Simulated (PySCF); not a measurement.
The 25-electron isoelectronic series, non-relativistic

Calculated with PySCF 2.14 from differences of total energies of unrestricted determinants, without spin-orbit coupling. Each ion has its own even-tempered basis scaled to its charge (17s11p8d4f4g for the first); frozen: [Ne]. Ionisation energies in eV.

```tsv
ion	configuration	UHF	LDA	PBE	PBE0	r2SCAN	MP2 (outer shells)	NIST (with spin-orbit, Breit and QED)
Ru¹⁹⁺	[Ar] 3d7 (4F)	847.64	849.03	849.14	849.27	849.93	848.92	845 ± 4 (t)
Cd²³⁺	[Ar] 3d7 (4F)	1170.1	1171.2	1171.5	1171.7	1172.5	1171.3	1167 ± 4 (t)
Te²⁷⁺	[Ar] 3d7 (4F)	1541.3	1542.2	1542.5	1542.8	1543.7	1542.5	1538 ± 4 (t)
Ba³¹⁺	[Ar] 3d7 (4F)	1961.1	1961.7	1962.2	1962.5	1963.6	1962.3	1958 ± 4 (t)
Nd³⁵⁺	[Ar] 3d7 (4F)	2429.5	2429.8	2430.4	2430.7	2431.9	2430.6	2425 ± 5 (t)
Er⁴³⁺	[Ar] 3d7 (4F)	3511.8	3511.5	3512.5	3512.8	3514.3	3512.8	3505 ± 4 (t)
Hf⁴⁷⁺	[Ar] 3d7 (4F)	4125.7	4125.2	4126.2	4126.6	4128.3	4126.7	4118 ± 4 (t)
Os⁵¹⁺	[Ar] 3d7 (4F)	4788.0	4787.2	4788.4	4788.9	4790.7	4789.0	4779 ± 4 (t)
Hg⁵⁵⁺	[Ar] 3d7 (4F)	5498.9	5497.8	5499.1	5499.7	5501.7	5499.9	5490 ± 5 (t)
Po⁵⁹⁺	[Ar] 3d7 (4F)	6258.2	6256.8	6258.2	6258.8	6261.0	6259.1	6248 ± 7 (t)
Ra⁶³⁺	[Ar] 3d7 (4F)	7065.9	7064.2	7065.8	7066.4	7068.8	7066.8	7056 ± 19 (t)
U⁶⁷⁺	[Ar] 3d7 (4F)	7922.0	7920.1	7921.8	7922.5	7924.9	7922.9	7910 ± 40 (t)
Pu⁶⁹⁺	[Ar] 3d7 (4F)	8368.3	8366.2	8368.0	8368.7	8371.3	8369.2	8360 ± 50 (t)
Cf⁷³⁺	[Ar] 3d7 (4F)	9297.1	9294.7	9296.7	9297.4	9300.1	9297.9	9290 ± 90 (t)
No⁷⁷⁺	[Ar] 3d7 (4F)	10274.4	10271.7	10273.8	10274.6	10277.4	10275.2	10270 ± 120 (t)
Sg⁸¹⁺	[Ar] 3d7 (4F)	11300.0	11296.9	11299.2	11300.0	11303.0	11300.7	11300 ± 160 (t)
Ds⁸⁵⁺	[Ar] 3d7 (4F)	12373.9	12370.6	12373.0	12373.8	12377.0	12374.7	12380 ± 220 (t)
```

Problem. Interpolate the row of Gd³⁹⁺.

Solution. configuration [Ar] 3d7 (4F); UHF 2946.4; LDA 2946.4; PBE 2947.2; PBE0 2947.5; r2SCAN 2948.9; MP2 (outer shells) 2947.5; NIST (with spin-orbit, Breit and QED) 2941 ± 4 (t).

Each ion has its own basis, so a series isn't perfectly smooth.

NIST values marked (s) are semi-empirical, (t) theoretical. Open shells are high-spin determinants of the terms that Hund's rules give; for the heavier ions, far from LS coupling, these are not the ground levels.

All relativistic terms are absent from the calculated values; where these lie close to NIST, scalar and spin-orbit shifts of opposite sign can cancel.
